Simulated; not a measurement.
All-electron atom: Ir+ in [Kr] 4d10 4f14 5s2 5p5.5 5d7 6s1 7s0.5 (fractional occupations, a model configuration). Method: scalar-relativistic Kohn-Sham, exchange-only B88, spin-polarised, spherical densities, point nucleus; open shells are filled with parallel spins first (spin-orbit coupling, left out, can overturn this in heavy ions); computed with a radial shooting solver on a logarithmic mesh with Libxc functionals.

Normalised radial functions P(r) = r R(r), r in bohr:

r	6s up
0.003973	0.0627
0.005515	0.0701
0.007656	0.0724
0.01063	0.0649
0.01475	0.0420
0.02048	0.0006
0.02843	-0.0546
0.03947	-0.1028
0.05479	-0.1055
0.07606	-0.0294
0.1056	0.0994
0.1466	0.1593
0.2035	0.0298
0.2824	-0.1887
0.3921	-0.1831
0.5443	0.1286
0.7616	0.3624
1.057	0.1389
1.468	-0.3700
2.038	-0.7041
2.828	-0.6387
3.926	-0.3422
5.451	-0.1066
7.566	-0.0170
10.5	-0.0011
14.58	0.0000
20.24	0.0000

6s up: eigenvalue -16.188 eV, 5 radial nodes at r = 0.0206, 0.0823, 0.213, 0.484, 1.16 bohr, <r> = 2.59 bohr, 90 % of the charge inside 3.76 bohr.

Timing: the calculation behind this took 0.34 s on one thread (processor not recorded).
